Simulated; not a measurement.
Species: HClGe, SMILES `[Cl][GeH]` (charge 0, multiplicity 3).

Give a relaxed geometry from PBE0-D3(BJ)/def2-TZVP.

The relaxation ends at this bent geometry for the triplet (an excited state; the ground state of HGeCl is a singlet).
Z-matrix (Å, degrees):
```
Ge
H 1 1.5560
Cl 1 2.1482 2 115.11
```
